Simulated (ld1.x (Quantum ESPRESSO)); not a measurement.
LDA (PZ) RRKJ dataset for Pu, scalar-relativistic all-electron reference.

plutonium (Pu), norm-conserving RRKJ (Kleinman–Bylander form), made with ld1.x (Quantum ESPRESSO) 7.5 (LDA (PZ), scalar-relativistic). Core [Rn], reference 5f6 6d0 7s2 7p0. Waves: 7p (bound, empty): rc 3.35 bohr; 6d (bound, empty): rc 3.00 bohr; 5f (bound): rc 1.40 bohr; 7s (bound): rc 2.60 bohr. Local part: the s channel. Core correction: none. rho0 = 0.01.

(1) Does the generator finish with these settings?

Answers

(1) No. ld1.x (Quantum ESPRESSO) 7.5 stopped with "compute_chi: n is too large": the Bessel-function wave could not be built (negative determinant in compute_phi), and the routine for χ then failed on it.

Time and hardware: the run behind this lasted 0.21 s of wall time on one thread (processor not recorded).
